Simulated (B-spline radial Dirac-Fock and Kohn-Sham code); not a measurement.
# The free bohrium atom: differential elastic cross section for positrons at 23.5 keV

Method: relativistic (Dirac) partial waves in the static field of the Dirac-Fock atom, without polarisation or absorption potentials. Computed with a radial atomic solver.

Input of the calculation (task.json; shells as n, l, electrons):

```json
{"items": [{
  "Z": 107,
  "q": 0,
  "cfg": [[1, 0, 2], [2, 0, 2], [2, 1, 6], [3, 0, 2], [3, 1, 6], [3, 2, 10], [4, 0, 2], [4, 1, 6], [4, 2, 10], [4, 3, 14], [5, 0, 2], [5, 1, 6], [5, 2, 10], [5, 3, 14], [6, 0, 2], [6, 1, 6], [6, 2, 5], [7, 0, 2]],
  "A": 270,
  "rrms": 5.9733,
  "do": "elastic",
  "energies": [[23500.0, 1]],
  "theta": [0, 0.5, 1, 2, 4, 8, 12, 16, 24, 32, 45, 60, 75, 90, 105, 120, 135, 150, 165, 180]
}]}
```

Run with: `python xray2_run.py task.json out`

```
θ (°)  dσ/dΩ (a₀²/sr)
    0             528
  0.5             463
    1             328
    2             131
    4            27.0
    8            3.54
   12            1.05
   16           0.433
   24           0.117
   32          0.0466
   45          0.0156
   60         0.00617
   75         0.00304
   90         0.00176
  105         0.00115
  120        0.000830
  135        0.000653
  150        0.000553
  165        0.000501
  180        0.000486
```

The total elastic cross section is 2.44 a₀², the first transport cross section 0.0397 a₀² and the second, weighted with (3/2) sin²θ, 0.0882 a₀². The mean deflection is ⟨1 − cos θ⟩ = 0.0162, and 0.24 % of the collisions scatter beyond 90°.
